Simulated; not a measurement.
Reactions of `B[S][Al]([F])[F]`.

Computed with an electronic-structure code on PBE0-D4/def2-TZVP structures; ΔE is electronic, products minus reactants. CBS: MP2 limit from def2 TZ/QZ plus the TZ coupled-cluster correction, frozen cores. This one scheme is used for every species. DFT in def2-TZVPP. For Br outer-core shells are correlated without core-valence functions, which leaves a few kJ/mol of doubt a bond. Scalar relativity is left out up to krypton. One conformer a species, not always the lowest. Close contacts that the SMILES don't draw, and that count in the energies: H···Al 1.92 Å in `B[S][Al]([F])[F]`; F···Al 2.03 Å in `[F][Al]([F])[O]CC(F)(F)F`.

```
                                                                          reaction  ωB97X-V (eV)  PBE-D4 (eV)  B97M-V (eV)  RPA@PBE/def2-TZVPP (eV)
                               `B[S][Al]([F])[F]` + H–F → `[F][Al]([F])[F]` + `BS`         -0.72        -0.57        -0.68                    -0.73
`B[S][Al]([F])[F]` + `Cl[SiH]1N[SiH2]1` → `BN1[SiH2][SiH]1Cl` + `[F][Al]([F])[SH]`         -0.24        -0.14        -0.14                    -0.24
                              `B[S][Al]([F])[F]` + HBr → `[F][Al]([F])[Br]` + `BS`         -0.50        -0.39        -0.41                    -0.45
                              `B[S][Al]([F])[F]` + H₂O → `[OH][Al]([F])[F]` + `BS`         -0.30        -0.16        -0.23                    -0.31
                  `B[S][Al]([F])[F]` + `NC(=O)S` → `BNC(=O)S` + `[F][Al]([F])[SH]`         -0.34        -0.23        -0.25                    -0.36
             `B[S][Al]([F])[F]` + `OCC(F)(F)F` → `[F][Al]([F])[O]CC(F)(F)F` + `BS`         -0.41        -0.25        -0.35                    -0.44
                      `B[S][Al]([F])[F]` + `C#CBO` → `BC#CBO` + `[F][Al]([F])[SH]`          0.33         0.33         0.26                     0.39
                      `B[S][Al]([F])[F]` + `BNCC` → `BN(B)CC` + `[F][Al]([F])[SH]`         -0.06         0.11         0.06                    -0.07
                              `B[S][Al]([F])[F]` + H₂S → `[F][Al]([F])[SH]` + `BS`         -0.07        -0.03        -0.02                    -0.04
                `B[S][Al]([F])[F]` + `C=C(C)F` → `B/C=C(/C)F` + `[F][Al]([F])[SH]`          0.57         0.63         0.60                     0.60
```

(1) Give the CCSD(T)/CBS values in the same order. (An estimate is asked.)

Largest T1 diagnostic: 0.016, for `BC#CBO`.

Answers

(1) The calculation gave: -0.66, -0.19, -0.46, -0.22, -0.31, -0.36, 0.41, -0.03, -0.02, 0.65 eV.

Wall times of runs on species here (2 to 14 atoms): PBE-D4/def2-TZVPP single point (22 runs), 0.2 to 14 s each on 2 to 4 threads, plus one NVIDIA H100 GPU for one of the runs; B97M-V/def2-TZVPP single point (22 runs), 0.45 to 14 s each on 2 to 4 threads, plus one NVIDIA H100 GPU for one of the runs; PBE0-D4/def2-TZVP relaxation (22 runs), 0.6 to 42 s each on 2 to 4 threads, plus one NVIDIA H100 GPU for one of the runs; PBE0-D4/def2-TZVP vibrational analysis (20 runs), 0.8 s to 3.1 min each on 2 to 4 threads. They ran on various AMD EPYC, Arm Neoverse and Intel Xeon processors (where recorded). Some hosts and some GPUs were shared, so the times are rough. The program was a development build.
